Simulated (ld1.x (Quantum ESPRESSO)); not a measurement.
# barium (Ba): RRKJ pseudisation with PBE, fully relativistic reference atom.

ld1.x (Quantum ESPRESSO) 7.5 input, shortened:

```
&input
   title='Ba', zed=56., rel=2, dft='PBE', iswitch=3,
   config='[Xe] 5d1 6s1 6p0', rel_dist='average'
 /
 &inputp
   pseudotype=2, tm=.false., lloc=0,
   nlcc=.true., rcore=1.35
 /
3
5P  2  1   6.00   0.00  2.35  2.35  0.0
5D  3  2   1.00   0.00  2.60  2.60  0.0
5S  1  0   2.00   0.00  1.75  1.75  0.0
 &test
   configts(1)='5s2 5p6 5d1 6s1 6p0'
 /
```

Open shells are filled in proportion to 2j + 1 (rel_dist='average').

Occupied shells without a wave of their own: 6s. They enter only through the test configuration that unscreens the potential, and ld1.x also counts them in the model core charge.

All-electron outer shells of the reference configuration (PBE, scalar-relativistic, ld1.x):

| shell | level (eV) | outermost node (bohr) | outermost maximum (bohr) |
| --- | --- | --- | --- |
| 4p | -179.71 | 0.35 | 0.65 |
| 4d | -88.39 | 0.32 | 0.70 |
| 5s | -32.42 | 0.80 | 1.47 |
| 5p | -17.58 | 0.86 | 1.67 |
| 6s | -2.79 | 1.98 | 4.26 |
| 5d | -1.35 | 1.00 | 2.58 |
| 6p | -1.01 | 2.39 | 5.75 |

Calculated quality:

| Property | Result |
| --- | --- |
| Ghost test | no extra level below or beside the all-electron valence levels (p1/2, p3/2, d3/2, d5/2, s, f tested) (spherical-Bessel basis up to 400 Ry, 20 bohr box) |
| Largest excitation error | -326 meV (all-electron minus pseudo) for 5s2 5p6 5d0 6s0 6p0, out of 7 test configurations |

ld1.x takes every shell without a wave as core, so the model core holds the 6s electrons as well and exchange and correlation see them twice. This cancels in the reference configuration, but the file is broken for other ones, and its errors say nothing about a proper core correction.

Generation and tests took about 3.3 s on one core of a shared server CPU.
